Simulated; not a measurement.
`Cc1csc(-c2sc(-c3sc(-c4sc(-c5sc(-c6sc(-c7sc(-c8sc(-c9sc(-c%10sccc%10C)cc9C)cc8C)cc7C)cc6C)cc5C)cc4C)cc3C)cc2C)c1` with charge -1. Total charge -1; doublet. Geometry PBE-D4/def2-SVP, that of the neutral singlet; atoms count from 1.

Cartesian coordinates in Å:
```
C 2.002 -10.198 14.578
C 1.736 -9.123 13.561
C 0.761 -8.146 13.685
S 0.731 -7.065 12.334
C 2.037 -7.927 11.537
C 2.515 -7.490 10.243
S 1.436 -6.613 9.178
C 2.676 -6.420 7.952
C 2.440 -5.736 6.706
S 3.693 -5.784 5.480
C 2.757 -4.802 4.367
C 3.238 -4.430 3.062
S 2.224 -3.413 2.052
C 3.395 -3.404 0.747
C 3.129 -2.666 -0.462
S 1.996 -1.326 -0.429
C 2.204 -1.009 -2.141
C 1.492 0.075 -2.772
S 0.920 1.412 -1.794
C 0.198 2.217 -3.176
C -0.491 3.477 -3.073
S -1.097 4.225 -4.542
C -1.756 5.593 -3.668
C -2.453 6.637 -4.377
S -3.156 6.298 -5.948
C -3.743 7.940 -6.127
C -4.478 8.325 -7.307
S -5.287 7.094 -8.256
C -5.865 8.263 -9.428
C -6.661 7.888 -10.574
S -7.218 9.152 -11.660
C -8.022 8.012 -12.679
C -7.873 6.723 -12.211
C -7.101 6.628 -11.011
C -6.811 5.327 -10.320
C -5.443 9.541 -9.056
C -4.665 9.598 -7.872
C -4.089 10.871 -7.322
C -3.391 8.692 -5.004
C -2.665 7.978 -4.013
C -2.174 8.606 -2.740
C -1.484 5.460 -2.305
C -0.775 4.280 -1.953
C -0.395 3.943 -0.540
C 0.426 1.458 -4.328
C 1.148 0.256 -4.123
C 1.470 -0.713 -5.225
C 3.113 -1.920 -2.684
C 3.641 -2.858 -1.756
C 4.618 -3.933 -2.138
C 4.502 -4.178 1.101
C 4.433 -4.759 2.395
C 5.527 -5.613 2.968
C 1.530 -4.476 4.953
C 1.332 -4.991 6.259
C 0.079 -4.759 7.053
C 3.854 -7.040 8.379
C 3.783 -7.644 9.662
C 4.947 -8.329 10.320
C 2.458 -8.992 12.332
H 1.305 -10.127 15.435
H 3.037 -10.130 14.976
H 1.892 -11.210 14.134
H 0.055 -8.003 14.513
H -8.561 8.360 -13.569
H -8.308 5.846 -12.712
H -7.217 5.307 -9.285
H -5.721 5.134 -10.237
H -7.262 4.481 -10.873
H -5.687 10.434 -9.650
H -4.095 11.669 -8.090
H -3.046 10.730 -6.975
H -4.672 11.248 -6.453
H -3.676 9.744 -4.880
H -1.143 8.279 -2.496
H -2.813 8.339 -1.871
H -2.176 9.711 -2.821
H -1.827 6.183 -1.555
H -0.765 4.717 0.160
H -0.815 2.967 -0.219
H 0.706 3.873 -0.413
H 0.057 1.769 -5.317
H 0.831 -0.529 -6.110
H 1.320 -1.763 -4.900
H 2.526 -0.623 -5.558
H 3.421 -1.896 -3.737
H 4.616 -4.094 -3.234
H 4.376 -4.896 -1.646
H 5.658 -3.671 -1.846
H 5.379 -4.293 0.452
H 6.353 -5.731 2.241
H 5.164 -6.627 3.236
H 5.954 -5.172 3.895
H 0.775 -3.868 4.434
H -0.606 -4.077 6.514
H -0.469 -5.706 7.244
H 0.296 -4.311 8.046
H 4.772 -7.036 7.773
H 5.903 -8.009 9.861
H 4.988 -8.105 11.405
H 4.887 -9.434 10.217
H 3.242 -9.694 12.020
```

Single mean-field runs in def2-SVP are fitted with def2-universal-jkfit.

Estimate the Mulliken populations of the heavy atoms from the PBE0/def2-SVP orbitals of the program.


```csv
atom,charge (e),spin (α − β)
C1,0.01,0.00
C2,-0.11,-0.02
C3,-0.15,0.03
S4,0.09,0.01
C5,-0.14,-0.02
C6,-0.11,0.05
S7,0.08,0.02
C8,-0.09,-0.01
C9,-0.08,0.06
S10,0.06,0.03
C11,-0.08,0.01
C12,-0.09,0.04
S13,0.09,0.04
C14,-0.10,0.04
C15,-0.11,0.03
S16,0.10,0.04
C17,-0.11,0.04
C18,-0.10,0.03
S19,0.07,0.04
C20,-0.10,0.05
C21,-0.08,0.01
S22,0.09,0.03
C23,-0.11,0.06
C24,-0.10,0.00
S25,0.10,0.03
C26,-0.11,0.06
C27,-0.09,-0.02
S28,0.09,0.02
C29,-0.10,0.06
C30,-0.10,-0.03
S31,0.08,0.01
C32,-0.11,0.04
C33,-0.02,-0.02
C34,-0.13,0.05
C35,0.01,0.00
C36,-0.06,-0.03
C37,-0.10,0.04
C38,0.01,0.00
C39,-0.04,-0.02
C40,-0.11,0.04
C41,0.02,0.00
C42,-0.04,-0.01
C43,-0.14,0.03
C44,0.02,0.00
C45,-0.07,0.00
C46,-0.09,0.01
C47,0.01,0.00
C48,-0.05,0.01
C49,-0.10,0.01
C50,0.01,0.00
C51,-0.05,0.01
C52,-0.13,0.01
C53,0.02,0.00
C54,-0.07,0.03
C55,-0.11,-0.02
C56,0.01,0.00
C57,-0.07,0.05
C58,-0.08,-0.03
C59,0.01,0.00
C60,-0.01,0.03
```
Mulliken values depend strongly on the basis.

Where does the spin sit?

Summed by element: C 0.72, S 0.27, H 0.01, of 1 unpaired in all. Largest on single atoms: C26 0.06, C23 0.06, C29 0.06.

And the Mayer bond orders between heavy atoms (over 0.3, the first 40 of 69)?

C1–C2 1.07 (1.50 Å); C2–C3 1.56 (1.39 Å); C2–C60 1.26 (1.43 Å); C3–S4 1.12 (1.73 Å); S4–C5 1.14 (1.76 Å); C5–C6 1.14 (1.45 Å); C5–C60 1.49 (1.39 Å); C6–S7 1.09 (1.75 Å); C6–C58 1.49 (1.40 Å); S7–C8 1.10 (1.75 Å); C8–C9 1.21 (1.44 Å); C8–C57 1.42 (1.40 Å); C9–S10 1.08 (1.75 Å); C9–C55 1.43 (1.41 Å); S10–C11 1.09 (1.75 Å); C11–C12 1.23 (1.44 Å); C11–C54 1.40 (1.40 Å); C12–S13 1.09 (1.76 Å); C12–C52 1.43 (1.41 Å); S13–C14 1.10 (1.75 Å); C14–C15 1.20 (1.44 Å); C14–C51 1.42 (1.40 Å); C15–S16 1.08 (1.75 Å); C15–C49 1.45 (1.41 Å); S16–C17 1.09 (1.75 Å); C17–C18 1.19 (1.44 Å); C17–C48 1.42 (1.40 Å); C18–S19 1.08 (1.75 Å); C18–C46 1.45 (1.41 Å); S19–C20 1.08 (1.75 Å); C20–C21 1.23 (1.44 Å); C20–C45 1.40 (1.40 Å); C21–S22 1.09 (1.76 Å); C21–C43 1.43 (1.41 Å); S22–C23 1.09 (1.75 Å); C23–C24 1.19 (1.44 Å); C23–C42 1.42 (1.40 Å); C24–S25 1.09 (1.75 Å); C24–C40 1.46 (1.41 Å); S25–C26 1.09 (1.75 Å).
